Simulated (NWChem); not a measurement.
System: B$_{2}$H$_{6}$; SMILES of its parts B.B

Excerpt of the output:

```
             Northwest Computational Chemistry Package (NWChem) 7.3.0
             --------------------------------------------------------

 D2H symmetry detected

                             Geometry "geometry" -> ""
                             -------------------------

 Output coordinates in angstroms (scale by  1.889725989 to convert to a.u.)

  No.       Tag          Charge          X              Y              Z
 ---- ---------------- ---------- -------------- -------------- --------------
    1 B                    5.0000     0.00000000     0.88116200     0.00000000
    2 B                    5.0000     0.00000000    -0.88116200     0.00000000
    3 H                    1.0000     0.00000000     0.00000000     0.99368200
    4 H                    1.0000     1.05126200     1.46704100     0.00000000
    5 H                    1.0000    -1.05126200     1.46704100     0.00000000
    6 H                    1.0000     0.00000000     0.00000000    -0.99368200
    7 H                    1.0000     1.05126200    -1.46704100     0.00000000
    8 H                    1.0000    -1.05126200    -1.46704100     0.00000000

 Effective nuclear repulsion energy (a.u.)      31.8617259321

      Symmetry information
      --------------------

 Group name             D2h
 Group number             26
 Group order               8
 No. of unique centers     3

  pbe96 is a nonlocal functional; adding pw91lda local functional.

                                 NWChem DFT Module
                                 -----------------

 Summary of "ao basis" -> "ao basis" (spherical)
 ------------------------------------------------------------------------------
       Tag                 Description            Shells   Functions and Types
 ---------------- ------------------------------  ------  ---------------------
 B                          def2-svp                 6       14   3s2p1d
 H                          def2-svp                 3        5   2s1p

      Symmetry analysis of basis
      --------------------------

        ag         14
        au          2
        b1g         7
        b1u         7
        b2g         3
        b2u        12
        b3g         5
        b3u         8

            General Information
            -------------------
          SCF calculation type: DFT
          Wavefunction type:  closed shell.
          No. of atoms     :     8
          No. of electrons :    16
           Alpha electrons :     8
            Beta electrons :     8
          Charge           :     0
          Spin multiplicity:     1
          Use of symmetry is: on ; symmetry adaption is: on
          Maximum number of iterations: 150
          AO basis - number of functions:    58
                     number of shells:    30
          Convergence on energy requested:  1.00D-06
          Convergence on density requested:  1.00D-05
          Convergence on gradient requested:  5.00D-04

              XC Information
              --------------
                     Hartree-Fock (Exact) Exchange  1.000
                     LC-wPBE(h)Exchange Functional  1.000
            Perdew 1991 LDA Correlation Functional  1.000 local
           PerdewBurkeErnz. Correlation Functional  1.000 non-local

           Range-Separation Parameters
           ---------------------------
           Alpha           :  0.00
           Beta            :  1.00
           Gamma           :  0.20
           Short-Range HF  :     F

             Grid Information
             ----------------
          Grid used for XC integration:  medium
          Radial quadrature: Mura-Knowles
          Angular quadrature: Lebedev.
          Tag              B.-S. Rad. Rad. Pts. Rad. Cut. Ang. Pts.
          ---              ---------- --------- --------- ---------
          B                   0.85       49           8.0       434
          H                   0.35       45          10.0       434
          Grid pruning is: on
          Number of quadrature shells:   139
          Spatial weights used:  Erf1

      Superposition of Atomic Density Guess
      -------------------------------------

 Sum of atomic energies:         -52.00366338

      Non-variational initial energy
      ------------------------------

 Total energy =     -53.260491
 1-e energy   =    -130.029171
 2-e energy   =      44.906954
 HOMO         =      -0.382762
 LUMO         =      -0.006367

      Symmetry analysis of molecular orbitals - initial
      -------------------------------------------------

  Numbering of irreducible representations:

     1 ag          2 au          3 b1g         4 b1u         5 b2g
     6 b2u         7 b3g         8 b3u

  Orbital symmetries:

     1 ag          2 b2u         3 ag          4 b2u         5 b1u
     6 b3u         7 ag          8 b1g         9 b3g        10 ag
    11 b3u        12 b2u        13 ag         14 b1u        15 b2u
    16 b1g        17 ag         18 b2u

   convergence    iter        energy       DeltaE   RMS-Dens  Diis-err
 ---------------- ----- ----------------- --------- --------- ---------
 d= 0,ls=0.0,diis     1    -53.1320218887 -8.50D+01  6.57D-03  1.27D-01
 d= 0,ls=0.0,diis     2    -53.1536612485 -2.16D-02  2.00D-03  1.04D-02
 d= 0,ls=0.0,diis     3    -53.1552808167 -1.62D-03  6.18D-04  1.81D-03
 d= 0,ls=0.0,diis     4    -53.1556117603 -3.31D-04  1.44D-04  9.06D-06
 d= 0,ls=0.0,diis     5    -53.1556152722 -3.51D-06  2.23D-05  9.89D-08
 d= 0,ls=0.0,diis     6    -53.1556153153 -4.31D-08  2.78D-06  1.73D-09

         Total DFT energy =      -53.155615315267
      One electron energy =     -131.844023792176
           Coulomb energy =       57.032407613387
    Exchange-Corr. energy =      -10.205725068581
 Nuclear repulsion energy =       31.861725932103

 Numeric. integr. density =       16.000001122638

                  Occupations of the irreducible representations
                  ----------------------------------------------

                     irrep           alpha         beta
                     --------     --------     --------
                     ag                3.0          3.0
                     au                0.0          0.0
                     b1g               1.0          1.0
                     b1u               1.0          1.0
                     b2g               0.0          0.0
                     b2u               2.0          2.0
                     b3g               0.0          0.0
                     b3u               1.0          1.0

                       DFT Final Molecular Orbital Analysis
                       ------------------------------------

 Vector    6  Occ=2.000000D+00  E=-4.463771D-01  Symmetry=b3u
              MO Center= -4.3D-17, -4.4D-17,  5.0D-21, r^2= 2.8D+00
   Bfn.  Coefficient  Atom+Function         Bfn.  Coefficient  Atom+Function
  ----- ------------  ---------------      ----- ------------  ---------------
     4      0.308679  1 B  px                18      0.308679  2 B  px
    34     -0.202421  4 H  s                 39      0.202421  5 H  s
    49     -0.202421  7 H  s                 54      0.202421  8 H  s
     7     -0.118520  1 B  px                21     -0.118520  2 B  px
    35     -0.060101  4 H  s                 40      0.060101  5 H  s

 Vector    7  Occ=2.000000D+00  E=-4.296157D-01  Symmetry=ag
              MO Center= -1.2D-16,  2.9D-15, -6.6D-17, r^2= 3.0D+00
   Bfn.  Coefficient  Atom+Function         Bfn.  Coefficient  Atom+Function
  ----- ------------  ---------------      ----- ------------  ---------------
     5      0.317394  1 B  py                19     -0.317394  2 B  py
    34     -0.189214  4 H  s                 39     -0.189214  5 H  s
    49     -0.189214  7 H  s                 54     -0.189214  8 H  s
    29      0.142923  3 H  s                 44      0.142923  6 H  s
     3     -0.114548  1 B  s                 17     -0.114548  2 B  s

 Vector    8  Occ=2.000000D+00  E=-3.830306D-01  Symmetry=b1g
              MO Center=  3.9D-16, -4.9D-16, -5.2D-17, r^2= 3.2D+00
   Bfn.  Coefficient  Atom+Function         Bfn.  Coefficient  Atom+Function
  ----- ------------  ---------------      ----- ------------  ---------------
     4      0.301471  1 B  px                18     -0.301471  2 B  px
    34     -0.239625  4 H  s                 39      0.239625  5 H  s
    49      0.239625  7 H  s                 54     -0.239625  8 H  s
    35     -0.118783  4 H  s                 40      0.118783  5 H  s
    50      0.118783  7 H  s                 55     -0.118783  8 H  s

 Vector    9  Occ=0.000000D+00  E= 1.655705D-02  Symmetry=b3g
              MO Center= -8.4D-17, -2.0D-15, -1.7D-15, r^2= 3.0D+00
   Bfn.  Coefficient  Atom+Function         Bfn.  Coefficient  Atom+Function
  ----- ------------  ---------------      ----- ------------  ---------------
     9      0.571098  1 B  pz                23     -0.571098  2 B  pz
     6     -0.442766  1 B  pz                20      0.442766  2 B  pz
    32      0.027512  3 H  py                47     -0.027512  6 H  py

 Vector   10  Occ=0.000000D+00  E= 1.176309D-01  Symmetry=ag
              MO Center= -3.6D-16,  3.9D-15,  9.0D-16, r^2= 3.8D+00
   Bfn.  Coefficient  Atom+Function         Bfn.  Coefficient  Atom+Function
  ----- ------------  ---------------      ----- ------------  ---------------
    30      1.306621  3 H  s                 45      1.306621  6 H  s
     8      0.763679  1 B  py                22     -0.763679  2 B  py
    35     -0.426741  4 H  s                 40     -0.426741  5 H  s
    50     -0.426741  7 H  s                 55     -0.426741  8 H  s
     5     -0.244048  1 B  py                19      0.244048  2 B  py

[...]
```

Level: LC-wPBE (HJS exchange hole, range parameter 0.2 per bohr)/def2-SVP, vertical spin-unrestricted ions. Structure relaxed at the PBE0/def2-SVP level.

Question: Which NWChem input produces such a log?

Answer: One answer among several that fit: the input that was run:
```
start job
memory heap 200 mb stack 900 mb global 1100 mb
geometry units angstroms noautoz
  B      0.000000     0.881162     0.000000
  B      0.000000    -0.881162     0.000000
  H      0.000000     0.000000     0.993682
  H      1.051262     1.467041     0.000000
  H     -1.051262     1.467041     0.000000
  H      0.000000     0.000000    -0.993682
  H      1.051262    -1.467041     0.000000
  H     -1.051262    -1.467041     0.000000
end
basis spherical
  * library def2-svp
end
dft
  xc xwpbe 1.00 cpbe96 1.0 hfexch 1.00
  cam 0.2 cam_alpha 0.0 cam_beta 1.0
  iterations 150
  vectors input atomic output neutral.movecs
end
task dft energy
charge 1
dft
  odft
  mult 2
  vectors input atomic output cation.movecs
end
task dft energy
```
